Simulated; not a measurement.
Input:

Input:
```yaml
crystal:
  periodic: [false, false, false]
  atoms:
    - {symbol: Sn, position_ang: [-0.00000000, -0.00000000, -0.01222181]}
    - {symbol: O, position_ang: [-0.00000000, -0.00000000, -1.81101756]}
    - {symbol: O, position_ang: [0.00000000, 0.00000000, 1.88740388]}
basis:
  gaussian:
    orbitals: def2-SVP
total_charge: 1
magnetization: {spin_polarized: true, initial_magnetization: 1}
correlation: {method: ccsd_t, electrons: outside_noble_gas}
```

Problem. Which total energy does the run end on?

Solution. -362.91754 Eh (CCSD(T)/def2-SVP). The basis has 54 functions.

The determinant is spin-contaminated: <S^2> is 1.08 against 0.75 for a pure state. This UHF reference (-362.47154 Eh) is also a saddle point with respect to orbital rotations; a stable UHF solution lies lower, at -362.48146 Eh. The T1 diagnostic is 0.083, so a single-reference treatment of this SnO2+ cation is doubtful.
